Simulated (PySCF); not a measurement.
F₂H₂SSi. Atoms are numbered in the order given.

```xyz
6

Si    -0.3875     0.2270     0.3637
F     -1.5495    -0.7812    -0.1040
F     -0.5806     1.6044    -0.4489
S      1.4357    -0.7140    -0.1433
H     -0.5474     0.5439     1.7970
H      2.1724     0.2925     0.3796
```
Charge 0, spin multiplicity 1.

Geometry optimised at PBE0-D3(BJ)/def2-SVP. Other conformers were not sampled.

Computed with ωB97X/def2-TZVPD (PySCF).

Mulliken values depend strongly on the basis, most of all with diffuse functions as here. ESP charges are fitted to the potential on shells at 1.4 to 2.0 van der Waals radii. Atomic charges (e):

```csv
atom,IAO,Mulliken,ESP fit,meta-Löwdin
Si1,1.43,0.72,0.48,1.31
F2,-0.53,-0.26,-0.17,-0.50
F3,-0.54,-0.26,-0.23,-0.51
S4,-0.31,-0.33,-0.22,-0.28
H5,-0.16,-0.06,-0.04,-0.13
H6,0.11,0.19,0.18,0.11
```
